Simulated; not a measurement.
Valence configurations of Bk+ (all share [Rn]). Method: scalar-relativistic Kohn-Sham, PBE, spin-polarised, spherical densities, point nucleus; open shells are filled with parallel spins first (spin-orbit coupling, left out, can overturn this in heavy ions); computed with a radial shooting solver on a logarithmic mesh with Libxc functionals. Energies are relative to 5f9 7s1; eigenvalues in eV for spin up.

valence              E (eV)  moment (Bohr magnetons)    e(5f)    e(6d)   e(7p)    e(7s)
5f9 7s1               0.000                        6  -11.183        -       -   -9.666
5f9 7s0.5 7p0.5       2.149                        6  -11.992        -  -5.810  -10.130
5f8 6d1 7s1           2.306                        8  -15.358   -8.438       -  -10.596
5f10                  2.490                        4   -6.533        -       -        -
5f9 6d1               2.693                        6  -10.142   -6.356       -        -
5f9 7p1               4.304                        6  -12.781        -  -6.261        -
5f8 7s1 7p1           5.270                        8  -18.305        -  -7.078  -12.153
5f7 6d2 7s1           6.572                       10  -19.678   -9.755       -  -11.341
5f7 6d1.5 7s1 7p0.5   8.473                       10  -21.222  -10.811  -6.787  -12.155
5f6 6d3 7s1          18.007                       10  -23.796  -10.962       -  -11.954

NIST lists [Rn] 5f9 7s1 as the ground configuration; this level of theory agrees among the configurations tried. The energies are those of spherical high-spin densities, not of single terms.

Timing: 10 timed runs behind this took 0.5 to 0.54 s of wall time each (median 0.53 s), on one thread (processor not recorded).
